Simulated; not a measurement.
Species: the potassium ion K2+. Configuration: [Ne] 3s1 3p6 (not the ground configuration). Method: Dirac Kohn-Sham, LDA (Slater exchange, Perdew-Wang correlation), spin-unpolarised, spherical densities, point nucleus; computed with a radial shooting solver on a logarithmic mesh with Libxc functionals.

Radial electron density D(r) = 4 pi r^2 rho(r):

```
   r/bohr * D(r) (the largest magnitude, 22.6, reaches the edge; | marks zero)
 0.004947 |  *
 0.005578 |   *
 0.006339 |    *
 0.007147 |     *
 0.008123 |      *
 0.009159 |       *
  0.01041 |         *
  0.01174 |            *
  0.01334 |              *
  0.01504 |                 *
  0.01709 |                     *
  0.01927 |                        *
  0.02191 |                            *
   0.0247 |                                 *
  0.02807 |                                     *
  0.03165 |                                         *
  0.03597 |                                             *
  0.04088 |                                                 *
   0.0461 |                                                   *
  0.05239 |                                                     *
  0.05907 |                                                     *
  0.06714 |                                                   *
   0.0757 |                                                 *
  0.08603 |                                              *
    0.097 |                                          *
   0.1102 |                                       *
   0.1243 |                                      *
   0.1413 |                                      *
   0.1593 |                                        *
    0.181 |                                            *
   0.2041 |                                                *
    0.232 |                                                    *
   0.2616 |                                                      *
   0.2973 |                                                     *
   0.3352 |                                                 *
    0.381 |                                          *
   0.4296 |                                  *
   0.4882 |                         *
   0.5549 |                  *
   0.6256 |             *
    0.711 |            *
   0.8017 |            *
   0.9112 |             *
    1.027 |              *
    1.168 |              *
    1.317 |            *
    1.496 |          *
    1.687 |       *
    1.917 |    *
    2.162 |  *
    2.457 | *
     2.77 |*
    3.149 *
     3.55 *
    4.035 *
    4.549 *
    5.171 *
```

D(r) has 3 maxima, at r = 0.0559, 0.270, 1.09 bohr, and minima at 0.131, 0.734 bohr, inside which lie 2.17, 10.39 electrons.

The calculation behind this needed 0.09 s on one thread (processor not recorded).
